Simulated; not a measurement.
Species: Rn64+. Configuration: [Ar] 3d4.

All-electron calculation, Dirac Kohn-Sham, PBE, spin-unpolarised, spherical densities, point nucleus; open shells are shared between the two j in proportion to 2j + 1. Program: a radial shooting solver on a logarithmic mesh with Libxc functionals.

Energy parts (eV):
part                       energy
total                  -526895.57
kinetic                 643226.81
electron-nucleus      -1228036.64
Hartree                  64652.01
exchange-correlation     -6737.75

Orbitals (lengths in bohr, moments of r in powers of bohr):
orbital,occ.,eigenvalue (eV),<r^4>,<1/r>,small-component weight
1s1/2,2,-103212.4,2.776e-07,109.5,1.09e-01
2s1/2,2,-22545.57,0.00003786,27.46,2.57e-02
2p1/2,2,-21900.83,0.00002201,27.34,2.57e-02
2p3/2,4,-19117.66,0.00003727,21.21,2.23e-02
3s1/2,2,-8546.679,0.001139,10.56,9.55e-03
3p1/2,2,-8286.128,0.0009528,10.46,9.47e-03
3p3/2,4,-7582.280,0.001352,8.823,8.57e-03
3d3/2,1.6,-7211.195,0.0008063,8.690,8.36e-03
3d5/2,2.4,-7056.534,0.0008932,8.338,8.13e-03

The highest occupied level is 3d5/2 at -7056.5 eV. The density falls to 0.001 e/bohr^3 at r = 0.52 bohr. For comparison, the ionisation energy in NIST's Atomic Spectra Database is 7283 eV (theoretical). In exact Kohn-Sham theory the highest level is minus the ionisation energy, but local and semilocal functionals leave it too shallow, through self-interaction and a potential that decays too fast; potentials with the right tail come closer. Summed over all electrons, <r^2> = 0.3483 bohr^2, which gives a Langevin (diamagnetic) susceptibility term of -0.276 x 10^-6 cm^3/mol.

Beside tabulated values, note that spin-unpolarised runs miss the spin-polarisation part of the exchange energy of open shells.

The calculation behind this took 0.1 s (wall time) on one thread (processor not recorded).
